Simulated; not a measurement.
A set of 12 reactions (redistribution), with CCSD(T)/CBS values in kJ/mol:

| reaction | ΔE |
| --- | --- |
| `[F][In]([Cl])[Cl]` + `[F][Ga]([F])[SeH]` → `[F][In]([Cl])[SeH]` + `[F][Ga]([F])[Cl]` | -8.6 |
| `CBOC(=O)O` + `[SiH3][GeH2][Cl]` → `C[BH][GeH2][Cl]` + `O=C(O)O[SiH3]` | 51.5 |
| `C[O][GeH]` + `NC[SiH2]N` → `C[O][Ge][NH2]` + `C[SiH2]N` | -177.5 |
| `[OH][Zr]([OH])([OH])[Cl]` + `CN[SiH](C)S` → `C[NH][Zr]([OH])([OH])[OH]` + `C[SiH](S)Cl` | 65.9 |
| `[CH3][SnH]([AlH2])[SiH3]` + `ClB1CC1` → `[CH3][SnH]([SiH3])[Cl]` + `[AlH2][B]1CC1` | 25.2 |
| `O[SiH](O)[Si](F)(F)F` + `B1CBO1` → `O[SiH](O)[SiH](F)F` + `FB1CBO1` | 14.1 |
| `B[SiH2]Cl` + `B[SiH2]CS` → `B[SiH2][SiH2]Cl` + `BCS` | -30.0 |
| `C[SiH](N)BF` + `NCC[CH2][AlH2]` → `C[SiH](N)CN` + `FBC[CH2][AlH2]` | -67.2 |
| `N[Si@H](Cl)[Si@@H](N)F` + `COBCl` → `N[SiH](F)BCl` + `CO[SiH](N)Cl` | 48.8 |
| `N[SiH2][SbH][OH]` + `CC[SiH2]F` → `C[CH2][SbH][OH]` + `N[SiH2][SiH2]F` | 53.0 |
| `[Cl][GeH]([Cl])[Cl]` + `O[Si]F` → `[OH][GeH]([Cl])[Cl]` + `F[Si]Cl` | 45.1 |
| `[NH2][Ge][Br]` + `C[O][Mg][SH]` → `[SH][Ge][Br]` + `C[O][Mg][NH2]` | 56.5 |

Calculated with an electronic-structure code (gas phase, PBE0-D4/def2-TZVP geometries, no zero-point term in ΔE). CCSD(T)/CBS adds triple-zeta CCSD(T) − MP2 to the extrapolated MP2 energy (def2 sets, frozen cores). This one scheme is used for every species. Functionals use def2-TZVPP. B3LYP here is the variant with VWN-RPA as its local correlation; programs differ in this. def2 core potentials past Kr. For Br, Ga, Ge, In, Mg, Sb, Se, Sn, Zr outer-core shells are correlated without core-valence functions, which leaves a few kJ/mol of doubt a bond. Scalar relativity is left out up to krypton. One conformer a species, not always the lowest. Close contacts that the SMILES don't draw, and that count in the energies: Cl···B 2.28 Å in `B[SiH2][SiH2]Cl`.

**Question.** Give the mean, mean absolute and largest difference (level minus CCSD(T)/CBS, kJ/mol) for: PBE-D4, B3LYP-D4, ωB97X-V, ωB97M-V, B2PLYP, r2SCAN, PBE0, B3LYP, MP2/def2-TZVPP, CCSD/def2-TZVPP, CCSD(T)/def2-TZVPP, HF/def2-QZVPP, HF/CBS(def2), MP2/CBS(def2). (Best estimate.)

**Answer.** The calculation gave: 
```csv
level,mean,mean absolute,largest
PBE-D4,0.0,9.2,-25.1
B3LYP-D4,0.9,3.3,8.1
ωB97X-V,1.5,3.1,7.8
ωB97M-V,0.8,3.3,-7.0
B2PLYP,0.6,1.9,-4.5
r2SCAN,-0.5,3.4,-11.3
PBE0,1.5,5.6,-13.7
B3LYP,1.4,3.6,8.4
MP2/def2-TZVPP,-1.1,3.3,10.4
CCSD/def2-TZVPP,1.4,3.1,9.0
CCSD(T)/def2-TZVPP,0.6,2.0,5.7
HF/def2-QZVPP,5.4,11.4,45.7
HF/CBS(def2),5.4,11.4,45.8
MP2/CBS(def2),-1.7,4.0,-11.1
```

The largest T1 diagnostic in the set is 0.016, for `[OH][Zr]([OH])([OH])[Cl]` (customary mark 0.02).

CCSD(T)/CBS is a level of theory with its own doubt, and the functionals carry their triple-zeta basis error, so these figures describe this set and don't rank the functionals.

Wall-clock times of runs on species here (3 to 15 atoms): PBE-D4/def2-TZVPP single point (48 runs), 0.9 to 5.5 s each on 2 to 8 threads, plus one NVIDIA H100 GPU for 2 of the runs; CCSD(T)/def2-QZVPP single point (5 runs), 2.8 to 43 s each on one NVIDIA H100 GPU, with 2 threads; MP2/def2-QZVPP single point (43 runs), 6 to 85 s each on 2 to 8 threads, plus one NVIDIA H100 GPU for 3 of the runs; PBE0-D4/def2-TZVP vibrational analysis (35 runs), 9.5 s to 4.4 min each on 2 to 8 threads, plus one NVIDIA H100 GPU for one of the runs. They ran on various AMD EPYC, Arm Neoverse and Intel Xeon processors (where recorded). Some hosts and some GPUs were shared with other jobs. The program was a development build.
